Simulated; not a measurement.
Cn, 112 electrons, occupied as [Hg] 5f14 6p5.5 6d10 7s2 7p0.5 (fractional occupations, a model configuration). Method: scalar-relativistic Kohn-Sham, r2SCAN, spin-polarised, spherical densities, finite nucleus; open shells are filled with parallel spins first (spin-orbit coupling, left out, can overturn this in heavy ions); meta-GGA in the generalised Kohn-Sham scheme; Fermi nuclear charge, rms radius 6.07 fm (estimated from 0.836 A^(1/3) + 0.57 fm); computed with a radial shooting solver on a logarithmic mesh with Libxc functionals.

Local quantities along the radius. ELF = 1/(1 + alpha^2) is the electron localisation function; alpha = (tau - tau_W)/tau_unif compares the Pauli kinetic energy density with that of the uniform gas (summed over spins). tau is taken from the large components.

```
   r/bohr * ELF (the largest magnitude, 1, reaches the edge; | marks zero)
 0.000626 |                                                      *
 0.000869 |                                                      *
 0.001216 |                                                      *
 0.001688 |                                                      *
 0.002362 |                                                      *
 0.003279 |                                                      *
 0.004588 |                                                     *
  0.00637 |                                                 *
 0.008913 |                                 *
  0.01247 |                  *
  0.01731 |                      *
  0.02423 |                                     *
  0.03363 |                                       *
  0.04707 |                       *
  0.06534 |                      *
  0.09143 |                                     *
   0.1269 |                        *
   0.1776 |                         *
   0.2485 |                                     *
    0.345 |                *
   0.4828 |                                *
   0.6702 |                              *
   0.9378 |                       *
    1.302 |                             *
    1.822 |                           *
    2.529 |                       *
    3.539 |          *
    4.952 |  *
    6.874 |  *
    9.619 |*
    13.35 *
```

On this mesh the ELF has minima near r = 0.015, 0.056, 0.15, 0.34, 0.94 bohr, which separate the shells, and maxima near 0.028 (0.75), 0.091 (0.69), 0.25 (0.70), 0.57 (0.65), 1.3 (0.54).

Run time: the calculation behind this took 0.46 s of wall time on one thread of Arm Neoverse N1. The host was shared with other jobs, which can slow a run.
